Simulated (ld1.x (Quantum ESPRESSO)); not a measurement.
## LDA (PZ) ultrasoft dataset for mendelevium (Md), fully relativistic all-electron reference.

ld1.x (Quantum ESPRESSO) 7.5 was run on this input:

```
&input
   title='Md', zed=101., rel=2, dft='PZ', iswitch=3,
   config='[Rn] 5f12 6d0 7s0 7p0', rel_dist='average',
   nld=7, rlderiv=3.80, eminld=-9.0, emaxld=5.0, deld=0.04
 /
 &inputp
   pseudotype=3, tm=.true., lloc=-1, rcloc=0.85,
   nlcc=.true., new_core_ps=.true., rcore=0.95,
   file_pseudopw='Md.UPF', file_wfcaegen='ae.wfc', file_wfcncgen='nc.wfc', file_beta='beta', file_chi='chi', file_wfcusgen='us.wfc'
 /
8
6S  1  0   2.00   0.00  1.55  1.65  0.0
7S  2  0   0.00   0.00  1.55  1.65  0.0
6P  2  1   6.00   0.00  2.00  2.20  0.0
7P  3  1   0.00   0.00  2.00  2.20  0.0
6D  3  2   0.00   0.00  2.60  3.50  0.0
6D  3  2   0.00  -0.40  2.60  3.50  0.0
5F  4  3  12.00   0.00  0.85  1.10  0.0
5F  4  3   0.00   1.65  0.85  1.10  0.0
 &test
   configts(1)='5f12 6s2 6p6 6d0 7s0 7p0'
 /
```

Command:

```bash
ld1.x < Md.in > Md.out
```

The program printed (shortened: banner, matrices, multipoles, cross overlaps and the repeated all-electron block are left out):

```
Program LD1 v.7.5
     --------------------------- All-electron run ----------------------------

     Md
     dirac relativistic calculation

     atomic number is101.00
     dft =PZ   lsd =0 sic =0 latt =0  beta=0.20 tr2=1.0E-14
     Exchange-correlation= PZ
                           (   1   1   0   0   0   0   0)
     mesh =1299 r(mesh) = 100.47204 a.u. xmin = -7.00 dx = 0.01250
     1 Ry =  13.60569312 eV, c = 137.03599908

     n l j   nl                  e(Ry)          e(Ha)          e(eV)
     Spin orbit split results
     1 0 0.5 1S 1( 2.00)    -10743.1313     -5371.5657   -146167.7480
     2 0 0.5 2S 1( 2.00)     -2083.1205     -1041.5602    -28342.2981
     2 1 0.5 2P 1( 2.00)     -2013.6717     -1006.8358    -27397.3989
     2 1 1.5 2P 1( 4.00)     -1560.6533      -780.3267    -21233.7705
     3 0 0.5 3S 1( 2.00)      -542.3926      -271.1963     -7379.6279
     3 1 0.5 3P 1( 2.00)      -511.0291      -255.5146     -6952.9053
     3 1 1.5 3P 1( 4.00)      -404.1015      -202.0508     -5498.0816
     4 0 0.5 4S 1( 2.00)      -146.8500       -73.4250     -1997.9959
     4 1 0.5 4P 1( 2.00)      -132.3951       -66.1976     -1801.3273
     4 1 1.5 4P 1( 4.00)      -103.2167       -51.6083     -1404.3343
     3 2 1.5 3D 1( 4.00)      -356.7041      -178.3521     -4853.2066
     3 2 2.5 3D 1( 6.00)      -336.3557      -168.1778     -4576.3519
     5 0 0.5 5S 1( 2.00)       -35.6094       -17.8047      -484.4906
     5 1 0.5 5P 1( 2.00)       -29.6201       -14.8101      -403.0024
     5 1 1.5 5P 1( 4.00)       -21.9421       -10.9711      -298.5375
     4 2 1.5 4D 1( 4.00)       -80.9577       -40.4789     -1101.4857
     4 2 2.5 4D 1( 6.00)       -75.8200       -37.9100     -1031.5835
     6 0 0.5 6S 1( 2.00)        -6.7477        -3.3739       -91.8074
     5 2 1.5 5D 1( 4.00)       -13.3243        -6.6622      -181.2865
     5 2 2.5 5D 1( 6.00)       -12.1941        -6.0970      -165.9091
     4 3 2.5 4F 1( 6.00)       -46.4570       -23.2285      -632.0794
     4 3 3.5 4F 1( 8.00)       -45.0208       -22.5104      -612.5386
     6 1 0.5 6P 1( 2.00)        -4.9357        -2.4678       -67.1530
     6 1 1.5 6P 1( 4.00)        -3.7023        -1.8511       -50.3717
     5 3 2.5 5F 1( 5.14)        -2.7174        -1.3587       -36.9716
     5 3 3.5 5F 1( 6.86)        -2.5500        -1.2750       -34.6940
     6 2 1.5 6D 1( 0.00)        -1.8056        -0.9028       -24.5660
     6 2 2.5 6D 1( 0.00)        -1.7173        -0.8587       -23.3656
     7 0 0.5 7S 1( 0.00)        -1.8376        -0.9188       -25.0017
     7 1 0.5 7P 1( 0.00)        -1.4181        -0.7090       -19.2942
     7 1 1.5 7P 1( 0.00)        -1.2114        -0.6057       -16.4813
     Averaged results
     1 0     1S 1( 2.00)    -10743.1313     -5371.5657   -146167.7480
     2 0     2S 1( 2.00)     -2083.1205     -1041.5602    -28342.2981
     2 1     2P 1( 6.00)     -1711.6595      -855.8297    -23288.3133
     3 0     3S 1( 2.00)      -542.3926      -271.1963     -7379.6279
     3 1     3P 1( 6.00)      -439.7441      -219.8720     -5983.0228
     4 0     4S 1( 2.00)      -146.8500       -73.4250     -1997.9959
     4 1     4P 1( 6.00)      -112.9428       -56.4714     -1536.6653
     3 2     3D 1(10.00)      -344.4950      -172.2475     -4687.0938
     5 0     5S 1( 2.00)       -35.6094       -17.8047      -484.4906
     5 1     5P 1( 6.00)       -24.5014       -12.2507      -333.3591
     4 2     4D 1(10.00)       -77.8751       -38.9375     -1059.5444
     6 0     6S 1( 2.00)        -6.7477        -3.3739       -91.8074
     5 2     5D 1(10.00)       -12.6462        -6.3231      -172.0600
     4 3     4F 1(14.00)       -45.6363       -22.8181      -620.9133
     6 1     6P 1( 6.00)        -4.1134        -2.0567       -55.9655
     5 3     5F 1(12.00)        -2.6217        -1.3109       -35.6701
     6 2     6D 1( 0.00)        -1.7526        -0.8763       -23.8458
     7 0     7S 1( 0.00)        -1.8376        -0.9188       -25.0017
     7 1     7P 1( 0.00)        -1.2803        -0.6401       -17.4190

     final scf error:  6.7E-15 reached in  31 iterations

     Etot =  -71677.613747 Ry,  -35838.806874 Ha, -975223.616434 eV

     Ekin =   93682.617165 Ry,   46841.308582 Ha, 1274616.940104 eV
     Encl = -190399.556289 Ry,  -95199.778145 Ha,-2590517.933623 eV
     Eh   =   26147.679116 Ry,   13073.839558 Ha,  355757.297928 eV
     Exc  =   -1108.353739 Ry,    -554.176869 Ha,  -15079.920844 eV

     normalization and overlap integrals

     s(1S/1S) =  1.000000  <r> =   0.0118  <r2> =    0.0002  r(max) =   0.0067
     s(2S/2S) =  1.000000  <r> =   0.0486  <r2> =    0.0029  r(max) =   0.0417
     s(2P/2P) =  1.000000  <r> =   0.0388  <r2> =    0.0019  r(max) =   0.0297
     s(2P/2P) =  1.000000  <r> =   0.0503  <r2> =    0.0031  r(max) =   0.0392
     s(3S/3S) =  1.000000  <r> =   0.1272  <r2> =    0.0187  r(max) =   0.1191
     s(3P/3P) =  1.000000  <r> =   0.1188  <r2> =    0.0166  r(max) =   0.1091
     s(3P/3P) =  1.000000  <r> =   0.1395  <r2> =    0.0227  r(max) =   0.1284
     s(4S/4S) =  1.000000  <r> =   0.2743  <r2> =    0.0851  r(max) =   0.2618
     s(4P/4P) =  1.000000  <r> =   0.2712  <r2> =    0.0840  r(max) =   0.2586
     s(4P/4P) =  1.000000  <r> =   0.3106  <r2> =    0.1096  r(max) =   0.2967
     s(3D/3D) =  1.000000  <r> =   0.1196  <r2> =    0.0168  r(max) =   0.0988
     s(3D/3D) =  1.000000  <r> =   0.1255  <r2> =    0.0184  r(max) =   0.1038
     s(5S/5S) =  1.000000  <r> =   0.5554  <r2> =    0.3453  r(max) =   0.5339
     s(5P/5P) =  1.000000  <r> =   0.5717  <r2> =    0.3674  r(max) =   0.5406
     s(5P/5P) =  1.000000  <r> =   0.6542  <r2> =    0.4807  r(max) =   0.6203
     s(4D/4D) =  1.000000  <r> =   0.3039  <r2> =    0.1064  r(max) =   0.2822
     s(4D/4D) =  1.000000  <r> =   0.3150  <r2> =    0.1141  r(max) =   0.2930
     s(6S/6S) =  1.000000  <r> =   1.2160  <r2> =    1.6520  r(max) =   1.1161
     s(5D/5D) =  1.000000  <r> =   0.7128  <r2> =    0.5773  r(max) =   0.6521
     s(5D/5D) =  1.000000  <r> =   0.7408  <r2> =    0.6235  r(max) =   0.6770
     s(4F/4F) =  1.000000  <r> =   0.2971  <r2> =    0.1025  r(max) =   0.2429
     s(4F/4F) =  1.000000  <r> =   0.3024  <r2> =    0.1061  r(max) =   0.2490
     s(6P/6P) =  1.000000  <r> =   1.3448  <r2> =    2.0317  r(max) =   1.2031
     s(6P/6P) =  1.000000  <r> =   1.5997  <r2> =    2.8732  r(max) =   1.4154
     s(5F/5F) =  1.000000  <r> =   1.0205  <r2> =    1.2584  r(max) =   0.7964
     s(5F/5F) =  1.000000  <r> =   1.0526  <r2> =    1.3434  r(max) =   0.8064
     s(6D/6D) =  1.000000  <r> =   2.2142  <r2> =    5.5780  r(max) =   1.8634
     s(6D/6D) =  1.000000  <r> =   2.3145  <r2> =    6.0855  r(max) =   1.9589
     s(7S/7S) =  1.000000  <r> =   2.8551  <r2> =    9.0469  r(max) =   2.6114
     s(7P/7P) =  1.000000  <r> =   3.2904  <r2> =   12.0526  r(max) =   2.9963
     s(7P/7P) =  1.000000  <r> =   3.7636  <r2> =   15.7768  r(max) =   3.4812

     ------------------------ End of All-electron run ------------------------

     --------------------- Generating US pseudopotential ---------------------

      Generating local potential from pseudized AE potential:
      Matching radius rcloc =   0.8500

      Local pseudo, rcloc= 0.848 Estimated cut-off energy=    34.35 Ry

      Computing core charge for nlcc:

       r > 0.96 : true rho core
      Core charge pseudized with two Bessel functions
      Integrated core pseudo-charge :  27.65

     Fully relativistic calculation: |psi|^2

     Wfc 6S LC norm =  0.99956642 SC norm =  0.00043358 missing  0.00000000

     Wfc 7S LC norm =  0.99991697 SC norm =  0.00008225 missing  0.00000078

     Wfc 6P LC norm =  0.99964904 SC norm =  0.00035096 missing  0.00000000

     Wfc 6P LC norm =  0.99975465 SC norm =  0.00024534 missing  0.00000001

     Wfc 7P LC norm =  0.99993522 SC norm =  0.00006441 missing  0.00000037

     Wfc 7P LC norm =  0.99994714 SC norm =  0.00005008 missing  0.00000278

     Wfc 6D LC norm =  0.99988058 SC norm =  0.00011937 missing  0.00000005

     Wfc 6D LC norm =  0.99989143 SC norm =  0.00010799 missing  0.00000057

     Wfc 5F LC norm =  0.99942069 SC norm =  0.00057931 missing  0.00000000

     Wfc 5F LC norm =  0.99945028 SC norm =  0.00054971 missing  0.00000001

      Wfc   6S  rcut= 1.545  Using Troullier-Martins method
      Wfc-us  6S rcutus= 1.665  Estimated cut-off energy=    19.23 Ry

      Wfc   7S  rcut= 1.545  Using Troullier-Martins method
      Wfc-us  7S rcutus= 1.665  Estimated cut-off energy=    36.32 Ry

      Wfc   6P  rcut= 1.984  Using Troullier-Martins method
      Wfc-us  6P rcutus= 2.192  Estimated cut-off energy=    18.11 Ry

      Wfc   6P  rcut= 1.984  Using Troullier-Martins method
      Wfc-us  6P rcutus= 2.192  Estimated cut-off energy=    17.43 Ry

      Wfc   7P  rcut= 1.984  Using Troullier-Martins method
      Wfc-us  7P rcutus= 2.192  Estimated cut-off energy=    33.86 Ry

      Wfc   7P  rcut= 1.984  Using Troullier-Martins method
      Wfc-us  7P rcutus= 2.192  Estimated cut-off energy=    31.06 Ry

      Wfc   6D  rcut= 2.611  Using Troullier-Martins method
      Wfc-us  6D rcutus= 3.525  Estimated cut-off energy=     9.81 Ry

      Wfc   6D  rcut= 2.611  Using Troullier-Martins method
      Wfc-us  6D rcutus= 3.525  Estimated cut-off energy=     9.76 Ry

      Wfc   6D  rcut= 2.611  Using Troullier-Martins method
      Wfc-us  6D rcutus= 3.525  Estimated cut-off energy=     8.29 Ry

      Wfc   6D  rcut= 2.611  Using Troullier-Martins method
      Wfc-us  6D rcutus= 3.525  Estimated cut-off energy=     8.09 Ry

      Wfc   5F  rcut= 0.848  Using Troullier-Martins method
      Wfc-us  5F rcutus= 1.089  Estimated cut-off energy=   132.33 Ry

      Wfc   5F  rcut= 0.848  Using Troullier-Martins method
      Wfc-us  5F rcutus= 1.089  Estimated cut-off energy=   132.01 Ry

      Wfc   5F  rcut= 0.848  Using Troullier-Martins method
      Wfc-us  5F rcutus= 1.089  Estimated cut-off energy=   159.31 Ry

      Wfc   5F  rcut= 0.848  Using Troullier-Martins method
      Wfc-us  5F rcutus= 1.089  Estimated cut-off energy=   155.22 Ry

     ------------------- End of pseudopotential generation -------------------

     Computing logarithmic derivative in   3.82343

       Warning: n=2, l=0 expected 1 nodes, found 3
       Setting wfc to zero for this iteration
       (This warning will only be printed once per wavefunction)

       Zero norm: self consistency problem; state:  8 (l=  0, j=0.5)

       Warning: n=3, l=1 expected 1 nodes, found 2
       Setting wfc to zero for this iteration
       (This warning will only be printed once per wavefunction)

       Zero norm: self consistency problem; state: 10 (l=  1, j=1.5)
     Computing logarithmic derivative in   3.82343
     Computing the partial wave expansion
     R is outside the sphere for l=    0 j= 0.50
     R is outside the sphere for l=    0 j= 0.50
     R is outside the sphere for l=    1 j= 0.50
     R is outside the sphere for l=    1 j= 0.50
     R is outside the sphere for l=    1 j= 1.50
     R is outside the sphere for l=    1 j= 1.50
     R is outside the sphere for l=    2 j= 1.50
     R is outside the sphere for l=    2 j= 1.50
     R is outside the sphere for l=    2 j= 2.50
     R is outside the sphere for l=    2 j= 2.50
     R is outside the sphere for l=    3 j= 2.50
     R is outside the sphere for l=    3 j= 2.50
     R is outside the sphere for l=    3 j= 3.50
     R is outside the sphere for l=    3 j= 3.50

     ---------------------- Testing the pseudopotential ----------------------

     Md
     dirac relativistic calculation

     atomic number is101.00   valence charge is 23.00
     dft =PZ   lsd =0 sic =0 latt =0  beta=0.20 tr2=1.0E-14
     mesh =1299 r(mesh) = 100.47204 xmin = -7.00 dx = 0.01250

     n l  j  nl             e AE (Ry)       e PS (Ry)    De AE-PS (Ry)
     4 3 2.5 5F   1( 5.14)       -2.71736       -2.71727       -0.00009
     4 3 3.5 5F   1( 6.86)       -2.54996       -2.55001        0.00005
     1 0 0.5 6S   1( 2.00)       -6.74772       -6.74772       -0.00000
     2 1 0.5 6P   1( 2.00)       -4.93566       -4.93566       -0.00000
     2 1 1.5 6P   1( 4.00)       -3.70225       -3.70225        0.00000
     3 2 1.5 6D   1( 0.00)       -1.80557       -1.80557        0.00000
     3 2 2.5 6D   1( 0.00)       -1.71734       -1.71734        0.00000
     2 0 0.5 7S   1( 0.00)       -1.83759       -1.83759        0.00000
     3 1 0.5 7P   1( 0.00)       -1.41810       -1.27343       -0.14466  !
     3 1 1.5 7P   1( 0.00)       -1.21136       -1.21136        0.00000

     eps = 8.4E-15  iter =  5

     Etot =  -71677.613747 Ry,  -35838.806874 Ha, -975223.616434 eV
     Etotps =  -457.603662 Ry,    -228.801831 Ha,   -6226.014992 eV

     Ekin =     219.366773 Ry,     109.683387 Ha,    2984.637001 eV
     Encl =    -934.319150 Ry,    -467.159575 Ha,  -12712.059630 eV
     Ehrt =     300.507714 Ry,     150.253857 Ha,    4088.615744 eV
     Ecxc =    -138.897542 Ry,     -69.448771 Ha,   -1889.797329 eV
     (Ecc =     -93.045689 Ry,     -46.522845 Ha,   -1265.951096 eV)
     Epseu=      95.738542 Ry,      47.869271 Ha,    1302.589220 eV

     ---------------------- End of pseudopotential test ----------------------
```

A Bessel basis up to 400 Ry misses an occupied level by 1.44 Ry, so cutoffs and ghosts were not judged. Its overlap operator is not positive definite in a basis up to 400 Ry (lowest eigenvalue p1/2 -0.94, p3/2 -0.69), so the file is unfit for use: the generalised eigenproblem breaks down once the basis is large enough, and its test numbers describe a broken file.

Generation and configuration tests took about 5.8 s on one core of a shared server CPU.

Transferability test of the new file with ld1.x, input:

```
&input
   title='Md', zed=101., rel=2, dft='PZ', iswitch=2,
   config='[Rn] 5f12 6d0 7s0 7p0', rel_dist='average'
 /
 &test
   file_pseudo='Md.UPF', nconf=8,
   configts(1)='5f12 6s2 6p6 6d0 7s0 7p0',
   configts(2)='5f13 6s2 6p6 6d0 7s2 7p0',
   configts(3)='5f13 6s2 6p6 6d0 7s1 7p0',
   configts(4)='5f13 6s2 6p6 6d0 7s0 7p0',
   configts(5)='5f11 6s2 6p6 6d0 7s0 7p0',
   configts(6)='5f13 6s2 6p6 6d0 7s1 7p1',
   configts(7)='5f13 6s2 6p6 6d0 7s1.5 7p0',
   configts(8)='5f12 6s2 6p6 6d1 7s1 7p0'
 /
```

```bash
ld1.x < Md.test.in > Md.test.out
```

Pseudopotential blocks of its output, shortened (energy terms left out; the distinct warnings before each block abridged to one line each):

```
     Warning: n=2, l=0 expected 1 nodes, found 3
     Warning: n=3, l=1 expected 1 nodes, found 2
     ---------------------- Testing the pseudopotential ----------------------

     n l  j  nl             e AE (Ry)       e PS (Ry)    De AE-PS (Ry)
     4 3 2.5 5F   1( 5.14)       -2.71736       -2.71727       -0.00009
     4 3 3.5 5F   1( 6.86)       -2.54996       -2.55001        0.00005
     1 0 0.5 6S   1( 2.00)       -6.74772       -6.74772       -0.00000
     2 1 0.5 6P   1( 2.00)       -4.93566       -4.93566       -0.00000
     2 1 1.5 6P   1( 4.00)       -3.70225       -3.70225        0.00000
     3 2 1.5 6D   1( 0.00)       -1.80557       -1.80557        0.00000
     3 2 2.5 6D   1( 0.00)       -1.71734       -1.71734        0.00000
     2 0 0.5 7S   1( 0.00)       -1.83759       -1.83759        0.00000
     3 1 0.5 7P   1( 0.00)       -1.41810       -1.27343       -0.14466  !
     3 1 1.5 7P   1( 0.00)       -1.21136       -1.21136        0.00000

     eps = 8.4E-15  iter =  5

     Etot =  -71677.613747 Ry,  -35838.806874 Ha, -975223.616435 eV
     Etotps =  -457.603662 Ry,    -228.801831 Ha,   -6226.014992 eV

     ---------------------- End of pseudopotential test ----------------------
```

The test run then stopped with an error in chargeps: “negative rho”.
